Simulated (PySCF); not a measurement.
Isomers of C3H13FSi3, one GFN2-xTB conformer each. Single-point energies are computed at PBE0/pcSseg-1 (PySCF, gas phase, no added dispersion term), electronic only.

Task: Rank them by PBE0/pcSseg-1 energy, lowest first (kJ/mol).
A. `[CH3:1][C@H:2]([SiH2:3][F:4])[SiH2:5][CH2:6][SiH3:7]` with C1–C2–Si3–F4 178°, C1–C2–Si5–C6 -57°, C2–Si5–C6–Si7 179°
B. `[CH3:1][Si@@H:2]([CH2:3][SiH3:4])[CH2:5][SiH2:6][F:7]` with C1–Si2–C3–Si4 61°, C1–Si2–C5–Si6 -174°, Si2–C5–Si6–F7 -174°
C. `[CH3:1][CH2:2][CH2:3][SiH2:4][SiH2:5][SiH2:6][F:7]` with C1–C2–C3–Si4 -60°, C2–C3–Si4–Si5 -47°, C3–Si4–Si5–Si6 -38°, Si4–Si5–Si6–F7 65°

Result: B (0.0), A (57.5), C (88.9).

As drawn, the highest has an Si–Si bond, which the lowest lacks. GFN2-xTB itself gives, in the same order: 7.5, 0.0, 17.7. GFN2-xTB puts C[C@H]([SiH2]F)[SiH2]C[SiH3] lowest instead; measured from each level's own lowest isomer, the values differ by up to 71.2 kJ/mol (CCC[SiH2][SiH2][SiH2]F: 17.7 against 88.9).

Task: Which frontier levels, dipoles and rotational constants go with these structures?

Result: 
```tsv
SMILES	HOMO (eV, PBE0/pcSseg-1)	LUMO (eV)	dipole (D)	A, B, C (MHz)
C[Si@@H](C[SiH3])C[SiH2]F	-8.56	0.23	2.28	1741, 750.0, 597.4
C[C@H]([SiH2]F)[SiH2]C[SiH3]	-8.07	0.05	2.51	2906, 556.3, 488.3
CCC[SiH2][SiH2][SiH2]F	-8.29	-0.89	0.94	1679, 863.5, 682.6
```

Run times: 3 timed runs behind this (PBE0/pcSseg-1 NMR shielding; inputs of 20 atoms) took 67 to 75 s of wall time each, on one thread of Arm Neoverse N1. The hosts were shared with other jobs, which can slow a run.
